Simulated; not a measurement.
Start from `C[Se][Ga]([F])[F]` and change one element to get `C[Se]B(F)F`.

PBE0-D4/def2-TZVP geometries, multiplicity 1. Each molecule was computed in one conformer, which needn't be the lowest.

Scalar relativity is left out up to krypton.

```
                                      property  `C[Se][Ga]([F])[F]`
             HOMO energy (PBE/def2-TZVPP) / eV                -6.40
            LUMO energy (PBE0/def2-TZVPP) / eV                -1.53
         HOMO energy (ωB97M-V/def2-TZVPP) / eV                -9.70
zero-point energy (PBE0-D4/def2-TZVP) / kJ/mol                111.2
          HOMO–LUMO gap (PBE0/def2-TZVPP) / eV                 6.03
         LUMO energy (ωB97M-V/def2-TZVPP) / eV                 0.33
```

Q: What does the change do to each property? (Best estimate.)

A: The calculation gave: 
```tsv
property	`C[Se]B(F)F`	shift
HOMO energy (PBE/def2-TZVPP) / eV	-6.13	0.27
LUMO energy (PBE0/def2-TZVPP) / eV	0.00	1.53
HOMO energy (ωB97M-V/def2-TZVPP) / eV	-9.43	0.27
zero-point energy (PBE0-D4/def2-TZVP) / kJ/mol	125.5	14.3
HOMO–LUMO gap (PBE0/def2-TZVPP) / eV	7.29	1.26
LUMO energy (ωB97M-V/def2-TZVPP) / eV	1.73	1.40
```

With PBE0 the HOMO rises by 0.27 eV and the LUMO rises by 1.53 eV, so the gap widens by about 1.26 eV. PBE moves the HOMO by 0.27 eV and ωB97M-V by 0.27 eV.

Spin–orbit coupling is left out; it splits and shifts lone-pair levels of the heavy atoms by tenths of an eV.

Positive LUMOs are unbound, so they and the gaps depend on the basis.

Wall-clock times of runs on species here (8 atoms): PBE0-D4/def2-TZVPP single point (2 runs), 2.3 to 4.6 s each; B97M-V/def2-TZVPP single point (2 runs), 7.5 to 13 s each; wB97M-V/def2-TZVPP single point (2 runs), 9 to 16 s each; PBE0-D4/def2-TZVP relaxation (2 runs), 24 to 43 s each; PBE0-D4/def2-TZVP vibrational analysis (2 runs), 1.8 to 3 min each. They ran on 4 threads of Arm Neoverse V1. The hosts were shared with other jobs. The program was a development build.
